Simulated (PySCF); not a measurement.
C₂Cl₄, singlet, at a GFN2-xTB geometry; HF/6-31G, IEF-PCM(water) (PySCF).

This input is right and runs as meant.

Here is a job for PySCF.
```python
from pyscf import gto, scf, solvent

mol = gto.M(
    atom='''
C     0.003052    0.002625    0.669260
C    -0.003052   -0.002625   -0.669260
Cl    0.002984    1.458141    1.570610
Cl    0.011395   -1.445778    1.581959
Cl   -0.002984   -1.458141   -1.570610
Cl   -0.011395    1.445778   -1.581959
''',
    basis='6-31g',
    charge=0,
    spin=0,
    verbose=4,
)

mf = scf.RHF(mol)
mf = mf.PCM()
mf.with_solvent.method = 'IEF-PCM'
mf.with_solvent.eps = 78.3553
mf.kernel()
```

It converges to -1913.46284 Eh.

Edit:
```diff
 mf.with_solvent.method = 'IEF-PCM'
-mf.with_solvent.eps = 78.3553
+mf.with_solvent.eps = 'water'
 mf.kernel()
```

Q: What happens when this is run?

A: Eps was given the solvent's name. The program stops before any SCF cycle: `TypeError: unsupported operand type(s) for -: 'str' and 'float'`.

Edit:
```diff
 mf = mf.PCM()
-mf.with_solvent.method = 'IEF-PCM'
+mf.with_solvent.method = 'IEFPCM-SMD'
 mf.with_solvent.eps = 78.3553
```

Q: What does the program do after this edit?

A: The model's name is misspelt. The program stops before any SCF cycle: `RuntimeError: Unknown implicit solvent model: IEFPCM-SMD`.
